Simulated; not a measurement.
Reactions of C3H5BO, SMILES `CC#CBO`.

Gas-phase electronic energies from the program, PBE0-D4/def2-TZVP geometries. CCSD(T)/CBS is the MP2 limit (def2-TZVPP, def2-QZVPP) plus CCSD(T) − MP2 in def2-TZVPP, frozen cores. This one scheme is used for every species. For Ge outer-core shells are correlated without core-valence functions, which leaves a few kJ/mol of doubt a bond. Scalar relativity is left out up to krypton. One conformer a species, not always the lowest.

(1) Order these by ΔE at CCSD(T)/CBS, lowest first. (An estimate is asked.)
A. `CC#CBO` + `C[SiH3]` → `CC#C[SiH2]C` + `BO`
B. `CC#CBO` + `FC1C=C1` → `CC1=CC1F` + `C#CBO`
C. `CC#CBO` + H₂S → `OBS` + `C#CC`
D. `CC#CBO` + `[SH][GeH3]` → `CC#C[S][GeH3]` + `BO`
E. `CC#CBO` + `CN[Si](O)(F)Cl` → `CN[Si](F)(Cl)OC` + `C#CBO`
F. `CC#CBO` + `[SiH3]N[SiH3]` → `OBN([SiH3])[SiH3]` + `C#CC`

Largest T1 diagnostic: 0.015, for `C#CBO`.

## Answers

(1) F (-15.1 kcal/mol), C (-5.2 kcal/mol), B (-0.6 kcal/mol), A (+2.1 kcal/mol), E (+18.4 kcal/mol), D (+21.2 kcal/mol).

Wall times of runs on species here: PBE0-D4/def2-TZVP vibrational analysis (11 runs), 2.9 s to 2.8 min each. They ran on 2 to 4 threads of various AMD EPYC and Arm Neoverse processors (where recorded). Some shared hosts; development build.
